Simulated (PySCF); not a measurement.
# At: excitation energy

At [Xe] 4f14 5d10 6s2 6p5 (2P) → At [Xe] 4f14 5d10 6s2 6p4 7s1, s spin flipped, as a difference of total energies. All numbers are calculated (PySCF 2.14, a scalar-relativistic core potential, in aug-cc-pVTZ-PP with ECP60MDF (6s5p4d2f, 55 functions)). Correlated levels: valence: 5s2 5p6 5d10 frozen. The calculations carry no spin-orbit coupling.

```
           method  excitation energy (eV)
              UHF                   6.038
    MP2 (valence)                   6.372
SCS-MP2 (valence)                   6.395
```

Q: How much does correlation contribute at MP2 (valence)?

A: 6.372 − (6.038) = 0.334 eV, measured against UHF.

Spin-orbit coupling is strong in these open shells (close to jj coupling). The scalar numbers leave it out and a first-order estimate fails, so it can dominate the gap to the real levels.

The upper determinant mixes two multiplicities, so it lies between the two terms.

The promoted electron is Rydberg-like, and one or two diffuse shells describe it only roughly, which tends to raise the upper state.
